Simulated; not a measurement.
Es2+, 97 electrons, occupied as [Xe] 4f14 5d10 5f11 6s1 6p6 6d1 (not the ground configuration).

All-electron calculation, non-relativistic Kohn-Sham, OLYP, spin-unpolarised, spherical densities, point nucleus; relativity is left out, which matters for an element this heavy. Program: a radial shooting solver on a logarithmic mesh with Libxc functionals.

Energy parts (Ry):
total: -61117.7838
kinetic: 61108.2709
electron-nucleus: -144923.9029
Hartree: 23702.8312
exchange-correlation: -1004.9830

Orbitals (lengths in bohr, moments of r in powers of bohr):
orbital  occ.  eigenvalue (Ry)   <1/r>
1s          2        -8599.171   98.43
2s          2        -1515.163   23.42
2p          6        -1469.782   23.47
3s          2        -391.7455   9.283
3p          6        -369.1614   9.253
3d         10        -326.9946   9.216
4s          2        -103.1509   4.268
4p          6        -92.44490   4.197
4d         10        -72.41309   4.059
4f         14        -44.39903   3.850
5s          2        -23.25832   2.028
5p          6        -18.91366   1.939
5d         10        -11.20929   1.742
5f         11         -2.15961   1.275
6s          1         -3.97004  0.8459
6p          6         -2.77278  0.7488
6d          1         -1.11533  0.5075

The highest occupied level is 6d at -15.175 eV. Virial ratio -V/T = 2.00016. The density falls to 0.001 e/bohr^3 at r = 3.83 bohr.

Run time: the run behind this took 0.15 s (wall time) on one thread (processor not recorded).
